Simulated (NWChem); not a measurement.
System meant: InH$_{4}$SO$_{2}$Cl; SMILES of its parts S.[Cl][In]([OH])[OH]

Input file for NWChem:

```
start job
memory heap 200 mb stack 900 mb global 1100 mb
geometry units angstroms noautoz
  In     0.013239     0.233872    -0.373472
  Cl    -0.029117     2.198616     0.922627
  O      1.740874    -0.440800    -1.136385
  H      2.436986     0.225534    -1.150426
  O     -1.668427    -0.453404    -1.225057
  H     -2.359376     0.213770    -1.302167
  S     -0.037765    -2.141992     1.033721
  H     -1.010205    -2.403860     0.124080
  H      0.972148    -2.432301     0.175816
end
basis spherical
  * library def2-svp
end
ecp
  In library def2-ecp
end
dft
  xc b3lyp
  iterations 4
  mulliken
end
task dft energy
```

End of the output:

```
    Atom       Charge   Shell Charges
 -----------   ------   -------------------------------------------------------
    1 In  21    20.84   1.37  0.54  0.61  0.32  3.03  2.84  1.01  0.54  9.42  1.16
    2 Cl  17    17.07   2.00  1.96  1.05  0.79  5.82  2.24  3.19  0.01
    3 O    8     8.30   1.97  0.90  0.64  2.68  2.10  0.01
    4 H    1     0.92   0.56  0.18  0.19
    5 O    8     8.30   1.97  0.90  0.64  2.68  2.10  0.01
    6 H    1     0.92   0.56  0.18  0.19
    7 S   16    15.71   2.00  1.95  0.97  0.64  5.81  1.88  2.40  0.06
    8 H    1     0.97   0.60  0.29  0.08
    9 H    1     0.97   0.60  0.29  0.08

 center of mass
 --------------
 x =  -0.02313065 y =  -0.08689552 z =  -0.00066686

 moments of inertia (a.u.)
 ------------------
        1592.141185101402          -0.000000000000          -0.000000000000
          -0.000000000000         831.094807568485          -0.000000000000
          -0.000000000000          -0.000000000000        1662.082127728614

     Multipole analysis of the density
     ---------------------------------

     L   x y z        total         alpha         beta         nuclear
     -   - - -        -----         -----         ----         -------
     0   0 0 0      0.000000    -37.000000    -37.000000     74.000000

     1   1 0 0      0.119660     -8.149050     -8.149050     16.417759
     1   0 1 0      0.641606     -4.816578     -4.816578     10.274762
     1   0 0 1     -0.000037     -0.281599     -0.281599      0.563160

     2   2 0 0    -47.704270   -132.127737   -132.127737    216.551205
     2   1 1 0      4.872767      2.824843      2.824843     -0.776918
     2   1 0 1     -0.131769      0.543840      0.543840     -1.219450
     2   0 2 0    -44.697452   -329.704188   -329.704188    614.710923
     2   0 1 1      0.181904      0.167527      0.167527     -0.153150
     2   0 0 2    -42.036716   -128.106512   -128.106512    214.176308

 ------------------------------------------------------------------------
 dft energy failed                                                                                  0
 ------------------------------------------------------------------------
 ------------------------------------------------------------------------
  current input line :
    25: task dft energy
 ------------------------------------------------------------------------
 ------------------------------------------------------------------------
 This type of error is most commonly associated with calculations not reaching convergence criteria
 ------------------------------------------------------------------------
 For more information see the NWChem manual at https://nwchemgit.github.io

0:dft energy failed:Received an Error in Communication
```

Problem. Find the fault in this run and fix the input.

Solution. The run did not converge; its last values are not results. Cause: the SCF was allowed too few iterations. This input runs:
```
start job
memory heap 200 mb stack 900 mb global 1100 mb
geometry units angstroms noautoz
  In     0.013239     0.233872    -0.373472
  Cl    -0.029117     2.198616     0.922627
  O      1.740874    -0.440800    -1.136385
  H      2.436986     0.225534    -1.150426
  O     -1.668427    -0.453404    -1.225057
  H     -2.359376     0.213770    -1.302167
  S     -0.037765    -2.141992     1.033721
  H     -1.010205    -2.403860     0.124080
  H      0.972148    -2.432301     0.175816
end
basis spherical
  * library def2-svp
end
ecp
  In library def2-ecp
end
dft
  xc b3lyp
  iterations 150
  mulliken
end
task dft energy
```
It converges to -1201.16620 Ha (B3LYP/def2-SVP with def2 effective core potentials on In).
